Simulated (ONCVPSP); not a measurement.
Logarithmic derivatives: zinc (Zn), ONCV

* Element: Zn
* Generator: ONCVPSP 4.0.1
* Type: optimised norm-conserving Vanderbilt (ONCV)
* Functional: PBEsol
* Relativity: scalar-relativistic
* Frozen core: [Ne]
* Valence charge: 20
* Reference configuration: 3s2 3p6 3d10 4s1.75 4p0.25
* Partial waves: 3s+4s: rc 0.95 bohr, ncon 4, nbas 7, qcut 11.1 1/bohr, 2 projectors; 3p+4p: rc 1.35 bohr, ncon 3, nbas 6, qcut 9.1 1/bohr, 2 projectors; 3d: rc 1.10 bohr, ncon 4, nbas 8, qcut 13.3 1/bohr, 2 projectors, debl 0.9 Ha
* Local potential: polynomial inside 0.90 bohr (lpopt 3, dvloc0 0 Ha)
* Core correction: Teter function, fcfact 4.75, rcfact 1.55

The phase is arctan(r·R′/R) of the radial function R(r), unwrapped; energies in Ha, scanned from -6 to 5 Ha. A pole is an energy at which the radial function vanishes at the test radius. The pseudo phase is shifted by a multiple of π to meet the all-electron one at the reference energy, and phase errors are pseudo minus all-electron; the curves can meet again beyond the range given. Levels narrower than the energy grid can be missing from the lists of poles.

Q: For each channel, where are the poles, and over which energies does the pseudopotential scatter like the atom?

A:

```json
{"channel": "s", "radius (bohr)": "0.96", "reference energy (Ha)": "-0.24", "poles, all-electron": "-2.45", "poles, pseudo": "-2.44", "unbroken range about the reference energy with phases within 0.05 rad": "the whole range", "phase error 1 Ha above the reference energy (rad)": "+0.000"}
{"channel": "p", "radius (bohr)": "1.37", "reference energy (Ha)": "-0.05", "poles, all-electron": "-2.74", "poles, pseudo": "-2.74", "unbroken range about the reference energy with phases within 0.05 rad": "the whole range", "phase error 1 Ha above the reference energy (rad)": "+0.000"}
{"channel": "d", "radius (bohr)": "1.12", "reference energy (Ha)": "-0.40", "poles, all-electron": "0.92", "poles, pseudo": "0.92", "unbroken range about the reference energy with phases within 0.05 rad": "the whole range", "phase error 1 Ha above the reference energy (rad)": "-0.000"}
```

Note: ghosts flagged at negative energy: s at -283.1 eV; no localised positive-energy state flagged. A true bound ghost makes a file unfit for plane-wave use.

Phases in the d channel:

| E (Ha) | all-electron | pseudo |
| --- | --- | --- |
| -5.96 | 1.214 | 1.214 |
| -5.68 | 1.201 | 1.201 |
| -5.40 | 1.187 | 1.187 |
| -5.12 | 1.171 | 1.171 |
| -4.84 | 1.152 | 1.152 |
| -4.56 | 1.131 | 1.131 |
| -4.28 | 1.107 | 1.107 |
| -4.00 | 1.079 | 1.079 |
| -3.72 | 1.045 | 1.045 |
| -3.44 | 1.005 | 1.005 |
| -3.16 | 0.955 | 0.955 |
| -2.88 | 0.892 | 0.892 |
| -2.60 | 0.809 | 0.809 |
| -2.32 | 0.698 | 0.698 |
| -2.04 | 0.544 | 0.544 |
| -1.76 | 0.326 | 0.326 |
| -1.48 | 0.029 | 0.029 |
| -1.20 | -0.328 | -0.328 |
| -0.92 | -0.672 | -0.672 |
| -0.64 | -0.944 | -0.944 |
| -0.36 | -1.141 | -1.141 |
| -0.08 | -1.283 | -1.283 |
| 0.20 | -1.389 | -1.389 |
| 0.48 | -1.471 | -1.471 |
| 0.76 | -1.538 | -1.538 |
| 1.04 | -1.594 | -1.594 |
| 1.32 | -1.644 | -1.644 |
| 1.60 | -1.690 | -1.690 |
| 1.88 | -1.734 | -1.734 |
| 2.16 | -1.777 | -1.777 |
| 2.44 | -1.821 | -1.821 |
| 2.72 | -1.867 | -1.867 |
| 3.00 | -1.918 | -1.917 |
| 3.28 | -1.974 | -1.973 |
| 3.56 | -2.038 | -2.038 |
| 3.84 | -2.115 | -2.113 |
| 4.12 | -2.207 | -2.205 |
| 4.40 | -2.321 | -2.318 |
| 4.68 | -2.464 | -2.459 |
| 4.96 | -2.643 | -2.634 |

Cost: the ONCVPSP run behind this took 4.1 s of wall time on one thread (processor not recorded).
